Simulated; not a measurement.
Values are calculated unless marked as measured or tabulated.
Rn71+, 15 electrons, occupied as [Ne] 3s2 3p3.

Code: a radial shooting solver on a logarithmic mesh with Libxc functionals. Model: Dirac Kohn-Sham, PBE, spin-unpolarised, spherical densities, point nucleus; open shells are shared between the two j in proportion to 2j + 1.

Energy parts (eV):
| part | energy |
|---|---|
| total | -471048.90 |
| kinetic | 583846.54 |
| electron-nucleus | -1089417.87 |
| Hartree | 39936.15 |
| exchange-correlation | -5413.72 |

Orbitals (lengths in bohr, moments of r in powers of bohr):
\begin{tabular}{lrrr}
orbital & occ. & eigenvalue (eV) & <r> \\ \hline
1s1/2 & 2 & -104808.3 & 0.01502 \\
2s1/2 & 2 & -23997.52 & 0.06183 \\
2p1/2 & 2 & -23391.97 & 0.05045 \\
2p3/2 & 4 & -20577.40 & 0.05958 \\
3s1/2 & 2 & -9634.782 & 0.1513 \\
3p1/2 & 1 & -9412.483 & 0.1413 \\
3p3/2 & 2 & -8655.576 & 0.1550 \\
\end{tabular}

The highest occupied level is 3p3/2 at -8655.6 eV. The density falls to 0.001 e/bohr^3 at r = 0.48 bohr. Summed over all electrons, <r^2> = 0.1649 bohr^2, which gives a Langevin (diamagnetic) susceptibility term of -0.131 x 10^-6 cm^3/mol.

The calculation behind this took 0.08 s on one thread (processor not recorded).
